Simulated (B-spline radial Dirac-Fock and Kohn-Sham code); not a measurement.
Subshell cross sections of Bh⁷⁺, photon energy 605 eV

System: Bh⁷⁺, configuration [Rn] 5f14 (predicted ground configuration).

Model: independent-particle photoionisation in a Dirac-Hartree-Slater potential with a Latter tail, all multipoles, thresholds from Dirac-Fock ΔSCF. Program: an atomic code on a B-spline grid. The asymmetry parameter β is from the dipole term alone. Kinetic energies are from the vacuum level.

| subshell | electrons | binding (eV) | kinetic (eV) | σ (kb) | β |
| --- | --- | --- | --- | --- | --- |
| O3 (5p3/2) | 4 | 476.3 | 128.7 | 148 | -0.45 |
| O4 (5d3/2) | 4 | 328.6 | 276.4 | 92.1 | -0.79 |
| O5 (5d5/2) | 6 | 306.2 | 298.8 | 173 | -0.13 |
| O6 (5f5/2) | 6 | 133.7 | 471.3 | 246 | 0.26 |
| O7 (5f7/2) | 8 | 129.7 | 475.3 | ? | ? |
| P1 (6s) | 2 | 196.3 | 408.7 | 11.6 | 0.15 |
| P2 (6p1/2) | 2 | 159.4 | 445.6 | 8.59 | 0.09 |
| P3 (6p3/2) | 4 | 127.7 | 477.3 | 33.5 | 0.21 |

Problem. What are σ and β for O7 (5f7/2)?

Solution. σ = 335 kb, the largest of all subshells and 32 % of the total, and β = 0.36.

Run: 4.3 s of CPU time on 1 thread of Intel(R) Xeon(R) Platinum 8488C (shared host), peak memory 0.41 GiB.

Values without a named source are computed, but for edge energies of neutral atoms, which are taken from tables.
